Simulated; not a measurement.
Dispersion coefficients C6 (hartree bohr^6) between ground-configuration atoms and ions, from the Casimir-Polder integral (3/pi) of alpha_A(iw) alpha_B(iw). All-electron calculation, scalar-relativistic Kohn-Sham, exchange-only LDA, spin-polarised, spherical densities, finite nucleus; open shells are filled with parallel spins first (spin-orbit coupling, left out, can overturn this in heavy ions); Fermi nuclear charge, rms radius of each element as measured or else 0.836 A^(1/3) + 0.57 fm. Program: a radial shooting solver on a logarithmic mesh with Libxc functionals. Response by self-consistent Sternheimer equations with the Hartree and adiabatic exchange-only LDA kernel, the relativistic mass of each level held fixed and spin-orbit coupling left out. For heavy and open-shell atoms this level of theory can miss by tens of per cent.

C6      Ru    V2+    Md     Os
Ru   590.3
V2+  86.59  16.57
Md   967.9  132.9  1618
Os   620.1  94.46  1004  656.3

Static polarisabilities (bohr^3): Ru ([Kr] 4d7 5s1) 61.60, V2+ ([Ar] 3d3) 5.491, Md ([Rn] 5f13 7s2) 116.9, Os ([Xe] 4f14 5d6 6s2) 58.12. The combination rule 2 Ca Cb / ((alpha_b/alpha_a) Ca + (alpha_a/alpha_b) Cb) gives 82.03 for Ru-V2+, against 86.59 from the integral.

Timing: 4 timed runs behind this needed 1.3 to 5 s of wall time each, on one thread (processor not recorded).
